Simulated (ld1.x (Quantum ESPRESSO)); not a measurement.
## Wu–Cohen ultrasoft dataset for Co, scalar-relativistic all-electron reference.

ld1.x (Quantum ESPRESSO) 7.5 was run on this input:

```
&input
   title='Co', zed=27., rel=1, dft='WC', iswitch=3,
   config='[Ar] 3d7 4s2 4p0',
   nld=3, rlderiv=3.90, eminld=-3.0, emaxld=5.0, deld=0.02
 /
 &inputp
   pseudotype=3, tm=.true., lloc=-2, rcloc=1.75,
   nlcc=.true., new_core_ps=.true.,
   which_augfun='PSQ', rmatch_augfun=0.55,
   file_pseudopw='Co.UPF', file_wfcaegen='ae.wfc', file_wfcncgen='nc.wfc', file_beta='beta', file_chi='chi', file_wfcusgen='us.wfc'
 /
6
4S  1  0   2.00   0.00  1.90  2.35  0.0
4S  1  0   0.00   0.90  1.90  2.35  0.0
4P  2  1   0.00   0.00  2.80  3.60  0.0
4P  2  1   0.00   0.40  2.80  3.60  0.0
3D  3  2   7.00   0.00  0.65  0.75  0.0
3D  3  2   0.00  -0.10  0.65  0.75  0.0
 &test
   configts(1)='3d7 4s2 4p0'
 /
```

Command:

```bash
ld1.x < Co.in > Co.out
```

The program printed (shortened: banner, matrices, multipoles, cross overlaps and the repeated all-electron block are left out):

```
[... start of the log left out ...]
     s(3P/3P) =  1.000000  <r> =   0.8162  <r2> =    0.7871  r(max) =   0.6816
     s(3D/3D) =  1.000000  <r> =   1.0716  <r2> =    1.5581  r(max) =   0.6648
     s(4S/4S) =  1.000000  <r> =   2.8689  <r2> =    9.6056  r(max) =   2.3202
     s(4P/4P) =  1.000000  <r> =   4.3741  <r2> =   23.3523  r(max) =   3.1714

     ------------------------ End of All-electron run ------------------------

     --------------------- Generating US pseudopotential ---------------------

      Generating local potential from pseudized AE potential:
      Matching radius rcloc =   1.7500
      Enforcing V''(0)=0 (lloc=-2)

      Local pseudo, rcloc= 1.740 Estimated cut-off energy=    10.70 Ry

      Computing core charge for nlcc:

       r > 0.44 : true rho core
      Core charge pseudized with two Bessel functions
      Integrated core pseudo-charge :  11.62
      Wfc-us  4S rcutus= 2.349  Estimated cut-off energy=     8.08 Ry
      Wfc-us  4S rcutus= 2.349  Estimated cut-off energy=    10.75 Ry
      Wfc-us  4P rcutus= 3.594  Estimated cut-off energy=     5.89 Ry
      Wfc-us  4P rcutus= 3.594  Estimated cut-off energy=     7.57 Ry
      Wfc-us  3D rcutus= 0.744  Estimated cut-off energy=   201.68 Ry
      Wfc-us  3D rcutus= 0.744  Estimated cut-off energy=   202.93 Ry

     Q pseudized with Bessel functions
     Expected ecutrho=    1421.9186 due to l1=  2   l2=  2

 %%%%%%%%%%%%%%%%%%%%%%%%%%%%%%%%%%%%%%%%%%%%%%%%%%%%%%%%%%%%%%%%%%%%%%%%%%%%%%
     Error in routine chargeps (1):
     negative rho
 %%%%%%%%%%%%%%%%%%%%%%%%%%%%%%%%%%%%%%%%%%%%%%%%%%%%%%%%%%%%%%%%%%%%%%%%%%%%%%

     stopping ...
```

The run stopped because the spherical valence density built from the smooth waves and the augmentation charge turned negative at some radius.

The run took about 0.17 s on one core of a shared server CPU.
